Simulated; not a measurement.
Nudged elastic band run: ClF2GeH3

Input file:

```yaml
crystal:
  periodic: [false, false, false]
  atoms:
    - { symbol: Ge, position_ang: [0.551245, 0.0, -0.260326] }
    - { symbol: H, position_ang: [0.5054, 0.0, 1.253328] }
    - { symbol: H, position_ang: [1.916111, 0.0, -0.922567] }
    - { symbol: F, position_ang: [-0.311588, 1.359655, -0.840337] }
    - { symbol: F, position_ang: [-0.311588, -1.359655, -0.840337] }
    - { symbol: Cl, position_ang: [-3.005863, 0.0, 1.675648] }
    - { symbol: H, position_ang: [-2.836417, 0.0, 2.936592] }
basis:
  gaussian: { orbitals: def2-SVP }
hamiltonian:
  xc: hf
neb:
  order_check: false
  images: 9
  f_tol: 0.03
  max_iterations: 60
  final_atoms:
    - { symbol: Ge, position_ang: [-0.33842924, -5.38e-06, -0.79097916] }
    - { symbol: H, position_ang: [-0.33446384, 1.711e-05, 3.81510815] }
    - { symbol: H, position_ang: [0.83127906, -1.306e-05, 0.15772868] }
    - { symbol: F, position_ang: [-0.27530196, 1.3497031, -1.82330233] }
    - { symbol: F, position_ang: [-0.27530035, -1.3496959, -1.82332562] }
    - { symbol: Cl, position_ang: [-2.2274758, -1.595e-05, 0.17018931] }
    - { symbol: H, position_ang: [-0.87300787, 1.007e-05, 3.29658198] }
  initial_path:
    images:
      - { positions_ang: [[0.551245, 0.0, -0.260326], [0.5054, 0.0, 1.253328], [1.916111, 0.0, -0.922567], [-0.311588, 1.359655, -0.840337], [-0.311588, -1.359655, -0.840337], [-3.005863, 0.0, 1.675648], [-2.836417, 0.0, 2.936592]] }
      - { positions_ang: [[0.44368689, 0.0, -0.20502686], [0.39486328, 0.0, 1.38570212], [1.8310506, 0.0, -0.82866219], [-0.40118212, 1.361904, -0.78591764], [-0.40118212, -1.361904, -0.78591764], [-2.88511533, 0.0, 1.48730175], [-2.4748212, 0.0, 2.73452146]] }
      - { positions_ang: [[0.33612877, 0.0, -0.14972773], [0.28432656, 0.0, 1.51807625], [1.7459902, 0.0, -0.73475739], [-0.49077624, 1.364153, -0.73149828], [-0.49077624, -1.364153, -0.73149828], [-2.76436766, 0.0, 1.29895551], [-2.1132254, 0.0, 2.53245093]] }
      - { positions_ang: [[0.22857066, 0.0, -0.09442859], [0.17378984, 0.0, 1.65045037], [1.66092979, 0.0, -0.64085258], [-0.58037036, 1.366402, -0.67707892], [-0.58037036, -1.366402, -0.67707892], [-2.64361998, 0.0, 1.11060926], [-1.7516296, 0.0, 2.33038039]] }
      - { positions_ang: [[0.12101254, 0.0, -0.03912946], [0.06325312, 0.0, 1.78282449], [1.57586939, 0.0, -0.54694777], [-0.66996447, 1.368651, -0.62265957], [-0.66996447, -1.368651, -0.62265957], [-2.52287231, 0.0, 0.92226302], [-1.3900338, 0.0, 2.12830985]] }
      - { positions_ang: [[0.01345443, 0.0, 0.01616968], [-0.0472836, 0.0, 1.91519861], [1.49080899, 0.0, -0.45304297], [-0.75955859, 1.3709, -0.56824021], [-0.75955859, -1.3709, -0.56824021], [-2.40212464, 0.0, 0.73391677], [-1.028438, 0.0, 1.92623932]] }
      - { positions_ang: [[-0.0569223, -1.08e-06, -0.14526009], [-0.10471965, 3.42e-06, 2.29518052], [1.358903, -2.61e-06, -0.33088864], [-0.66270727, 1.36666062, -0.81925263], [-0.66270694, -1.36665918, -0.81925729], [-2.36719487, -3.19e-06, 0.62117128], [-0.99735197, 2.01e-06, 2.20030785]] }
      - { positions_ang: [[-0.12729904, -2.15e-06, -0.30668985], [-0.16215569, 6.84e-06, 2.67516243], [1.22699702, -5.22e-06, -0.20873431], [-0.56585594, 1.36242124, -1.07026506], [-0.5658553, -1.36241836, -1.07027437], [-2.3322651, -6.38e-06, 0.50842578], [-0.96626594, 4.03e-06, 2.47437638]] }
      - { positions_ang: [[-0.19767577, -3.23e-06, -0.46811962], [-0.21959174, 1.027e-05, 3.05514433], [1.09509103, -7.83e-06, -0.08657998], [-0.46900461, 1.35818186, -1.32127748], [-0.46900365, -1.35817754, -1.32129146], [-2.29733534, -9.57e-06, 0.39568029], [-0.93517992, 6.04e-06, 2.74844491]] }
      - { positions_ang: [[-0.2680525, -4.3e-06, -0.62954939], [-0.27702779, 1.369e-05, 3.43512624], [0.96318505, -1.044e-05, 0.03557435], [-0.37215329, 1.35394248, -1.5722899], [-0.372152, -1.35393672, -1.57230854], [-2.26240557, -1.276e-05, 0.2829348], [-0.90409389, 8.06e-06, 3.02251344]] }
      - { positions_ang: [[-0.33842924, -5.38e-06, -0.79097916], [-0.33446384, 1.711e-05, 3.81510815], [0.83127906, -1.306e-05, 0.15772868], [-0.27530196, 1.3497031, -1.82330233], [-0.27530035, -1.3496959, -1.82332562], [-2.2274758, -1.595e-05, 0.17018931], [-0.87300787, 1.007e-05, 3.29658198]] }
```

Launched with:

```bash
$ dft run input.yaml --threads 1 --pin off --max-ram 2048MiB --backend cpu --events-out ev --progress --plain --runs-dir out
```

Output, in part (warnings, iteration lines, the closing report on the highest movable image, with atoms numbered from 0):

```
NEB end point (image 0): max|allowed force component| = 1.688e-2 eV/Å (the criterion of neb.relax_end_points is 1.000e-2)
NEB end point (image 10): max|allowed force component| = 2.043e-2 eV/Å (the criterion of neb.relax_end_points is 1.000e-2)
NEB iter   1: max|band force component| = 6.215e0 eV/Å  barrier→ = 4.3022 eV  barrier← = 4.6724 eV  Δτ_max = 0.2000 Å  (394 SCF iters)
NEB iter   2: max|band force component| = 2.162e0 eV/Å  barrier→ = 3.1027 eV  barrier← = 3.4729 eV  Δτ_max = 0.2000 Å  (328 SCF iters)
NEB iter   3: max|band force component| = 2.838e0 eV/Å  barrier→ = 2.8675 eV  barrier← = 3.2377 eV  Δτ_max = 0.1013 Å  (309 SCF iters)
NEB iter   4: max|band force component| = 7.626e-1 eV/Å  barrier→ = 2.7700 eV  barrier← = 3.1402 eV  Δτ_max = 0.1887 Å  (313 SCF iters)
NEB iter   5: max|band force component| = 1.037e0 eV/Å  barrier→ = 2.4811 eV  barrier← = 2.8513 eV  Δτ_max = 0.0943 Å  (310 SCF iters)
NEB iter   6: max|band force component| = 9.851e-1 eV/Å  barrier→ = 2.3104 eV  barrier← = 2.6806 eV  Δτ_max = 0.0566 Å  (317 SCF iters)
NEB iter   7: max|band force component| = 5.469e-1 eV/Å  barrier→ = 2.2726 eV  barrier← = 2.6427 eV  Δτ_max = 0.0408 Å  (321 SCF iters)
NEB iter   8: max|band force component| = 1.805e0 eV/Å  barrier→ = 2.2342 eV  barrier← = 2.6044 eV  CI = image 5  Δτ_max = 0.0946 Å  (303 SCF iters)
NEB iter   9: max|band force component| = 1.053e0 eV/Å  barrier→ = 2.5911 eV  barrier← = 2.9612 eV  CI = image 5  Δτ_max = 0.1957 Å  (287 SCF iters)
NEB iter  10: max|band force component| = 9.920e-1 eV/Å  barrier→ = 2.8070 eV  barrier← = 3.1771 eV  CI = image 5  Δτ_max = 0.0718 Å  (305 SCF iters)
NEB iter  11: max|band force component| = 2.281e-1 eV/Å  barrier→ = 2.7945 eV  barrier← = 3.1646 eV  CI = image 5  Δτ_max = 0.0237 Å  (288 SCF iters)
NEB iter  12: max|band force component| = 1.571e-1 eV/Å  barrier→ = 2.7912 eV  barrier← = 3.1614 eV  CI = image 5  Δτ_max = 0.0149 Å  (277 SCF iters)
NEB iter  13: max|band force component| = 7.526e-2 eV/Å  barrier→ = 2.7902 eV  barrier← = 3.1603 eV  CI = image 5  Δτ_max = 0.0073 Å  (255 SCF iters)
NEB iter  14: max|band force component| = 8.326e-2 eV/Å  barrier→ = 2.7896 eV  barrier← = 3.1598 eV  CI = image 5  Δτ_max = 0.0037 Å  (241 SCF iters)
NEB iter  15: max|band force component| = 4.696e-2 eV/Å  barrier→ = 2.7896 eV  barrier← = 3.1598 eV  CI = image 5  Δτ_max = 0.0044 Å  (230 SCF iters)
NEB iter  16: max|band force component| = 1.641e-2 eV/Å  barrier→ = 2.7895 eV  barrier← = 3.1596 eV  CI = image 5  Δτ_max = 0.0000 Å  (552 SCF iters)
Total energy: -74420.03753789 eV, -2734.8859358043 hartree
Atom 0 at    -0.171925     0.000002    -0.003348 Å, force    -0.011176    -0.000000     0.004624 eV/Å
Atom 1 at    -0.009551     0.000001     1.751483 Å, force    -0.007609    -0.000000    -0.007211 eV/Å
Atom 2 at     1.343164    -0.000000    -0.092905 Å, force    -0.000078     0.000000    -0.001005 eV/Å
Atom 3 at    -0.628891     1.449227    -0.760025 Å, force     0.004757     0.000443     0.003073 eV/Å
Atom 4 at    -0.628890    -1.449229    -0.760028 Å, force     0.004757    -0.000443     0.003073 eV/Å
Atom 5 at    -2.451191     0.000000     1.098574 Å, force     0.003033     0.000000     0.001660 eV/Å
Atom 6 at    -0.945416    -0.000000     1.768251 Å, force     0.006315     0.000000    -0.004214 eV/Å
Dipole moment:     0.754654     0.000000     0.370963 e Å
```

The run converged. Neighbouring images differ by up to 1.7 eV, so the band resolves the path poorly. A vibrational analysis at the climbing image gives one clearly imaginary mode, 1520i cm⁻¹, and a faint second one (27i cm⁻¹) that may be numerical noise or a soft torsion: probably a first-order saddle point. The orbitals stay closed-shell, which can raise the energy where a bond breaks towards radicals; this wasn't checked here.

Final band (atoms are numbered from 1 in the order of the input):

```
image  path coordinate (Å)  energy (kcal/mol)  Ge1–H2 (Å)  Cl6–H7 (Å)  Ge1–Cl6 (Å)
    0                 0.00                0.0        1.51        1.27         4.05
    1                 0.60                0.3        1.52        1.27         3.86
    2                 1.21                1.6        1.52        1.27         3.72
    3                 1.81                6.2        1.52        1.27         3.38
    4                 2.41               25.4        1.56        1.30         2.89
    5                 3.02               64.3        1.76        1.65         2.53
    6                 3.73               28.4        2.20        2.09         2.22
    7                 4.45                3.3        2.72        2.42         2.14
    8                 5.16               -6.5        3.31        2.81         2.12
    9                 5.88               -8.4        3.98        3.24         2.12
   10                 6.59               -8.5        4.61        3.41         2.12
```

Time of the run: 4.9 min on 1 thread of Arm Neoverse V1 (shared host), peak memory 0.22 GiB.
